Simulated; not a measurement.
Reactions of `C=C1[SiH2]N1C`.

Program: an electronic-structure code. Geometries: PBE0-D4/def2-TZVP. ΔE: electronic, gas phase. CCSD(T)/CBS is the MP2 limit (def2-TZVPP, def2-QZVPP) plus CCSD(T) − MP2 in def2-TZVPP, frozen cores. This one scheme is used for every species, atoms too. DFT in def2-TZVPP. No spin–orbit coupling; open shells (•) take unrestricted orbitals. Spin–orbit coupling would lower the free atoms: a little for C, Si. For Br outer-core shells are correlated without core-valence functions, so the limit isn't a true one: a few kJ/mol of doubt a bond, and 10 to 20 or more in all where bonds break to atoms. Scalar relativity is left out up to krypton. Each species was taken in one conformer, which may not be the lowest.

| reaction | MP2/CBS(def2) (kJ/mol) | r2SCAN-D4 (kJ/mol) |
| --- | --- | --- |
| `C=C1[SiH2]N1C` + `C[NH][AlH][NH2]` → `C[N](C)[AlH][NH2]` + `C=C1N[SiH2]1` | 15 | 13 |
| `C=C1[SiH2]N1C` → `C#C[SiH2]CN` | -22 | 7 |
| `C=C1[SiH2]N1C` → `NC1=C[SiH2]C1` | -110 | -103 |
| `C=C1[SiH2]N1C` → `C=C1N[SiH2]1` + `[CH2]` (triplet) | 434 | 398 |
| `C=C1[SiH2]N1C` → 3 C• + 7 H• + N• + Si• | 4603 | 4557 |
| `C=C1[SiH2]N1C` → `CC[SiH2]C#N` | -192 | -164 |
| `C=C1[SiH2]N1C` → `C[SiH](C)C#N` | -253 | -227 |
| `C=C1[SiH2]N1C` + `CCBr` → `CCCBr` + `C=C1N[SiH2]1` | -17 | -15 |
| `C=C1[SiH2]N1C` → `C=C[SiH]1CN1` | -41 | -34 |
| `C=C1[SiH2]N1C` → `C=C[SiH2]C=N` | -30 | -25 |

**Question.** Give the CCSD(T)/CBS values in the same order. (Best estimate.)

**Answer.** The program gave: 13, -24, -109, 419, 4533, -193, -252, -19, -46, -49 kJ/mol.

Largest T1 diagnostic: 0.014, for `C=C1N[SiH2]1`.

Wall-clock times of runs on species here (3 to 14 atoms): PBE0-D4/def2-TZVPP single point (13 runs), 0.5 to 3.9 s each on 2 to 4 threads; CCSD(T)/def2-QZVPP single point, 5.5 s on 2 threads; MP2/def2-QZVPP single point (12 runs), 14 to 29 s each on 2 to 4 threads; PBE0-D4/def2-TZVP vibrational analysis (9 runs), 1.9 s to 3.1 min each on 2 to 4 threads. They ran on various AMD EPYC, Arm Neoverse and Intel Xeon processors (where recorded). Some hosts were shared with other jobs. The program was a development build.
